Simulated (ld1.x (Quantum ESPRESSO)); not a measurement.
titanium (Ti): TM pseudisation with PBE, scalar-relativistic reference atom.

* Element: titanium (Ti)
* Generator: ld1.x (Quantum ESPRESSO) 7.5
* Type: norm-conserving Troullier–Martins (Kleinman–Bylander form)
* Functional: PBE
* Relativity: scalar-relativistic
* Frozen core: [Ne] 3s2
* Valence charge: 10
* Reference configuration: 3p6 3d2 4s2 4p0
* Partial waves: 3p (bound): rc 1.50 bohr; 3d (bound): rc 2.00 bohr; 4s (bound): rc 2.80 bohr
* Local potential: the s channel
* Core correction: a·sin(br)/r model core inside 1.40 bohr

All-electron outer shells of the reference configuration (PBE, scalar-relativistic, ld1.x):

| shell | level (eV) | outermost node (bohr) | outermost maximum (bohr) |
| --- | --- | --- | --- |
| 2p | -444.26 | – | 0.22 |
| 3s | -62.63 | 0.40 | 0.87 |
| 3p | -38.86 | 0.37 | 0.90 |
| 4s | -4.47 | 1.24 | 2.92 |
| 3d | -4.26 | – | 0.98 |
| 4p | -1.47 | 1.39 | 3.80 |

(1) Estimate the cutoffs (Ry, on a coarse ladder) from which the occupation-weighted sum of valence levels, in a spherical-Bessel basis at the reference potential, stays within 10 and 1 mRy of its value at 400 Ry.

(2) Does the potential have ghost states?

(3) Which valence shell sets the plane-wave cutoff?

(4) Tests: 3p6 3d2 4s1 4p0; 3p6 3d2 4s0 4p0; 3p6 3d1 4s0 4p0; 3p6 3d1 4s2 4p0; 3p6 3d0 4s0 4p0; 3p6 3d2.5 4s1.5 4p0; 3p6 3d2 4s1 4p1. Which has the largest error in its energy relative to the reference configuration, and how large is it?

Results:

(1) 55 Ry and 80 Ry.

(2) No extra level below or beside the all-electron valence levels (p, d, s, f tested).

(3) 3d: its level needs 60 Ry to come within 1 mRy, against 45 Ry for 3p.

(4) 3p6 3d2 4s1 4p1, with -523 meV (all-electron minus pseudo) on +3.08 eV.

Cost: the calculation behind this needed 1.1 s of wall time on one thread (processor not recorded).
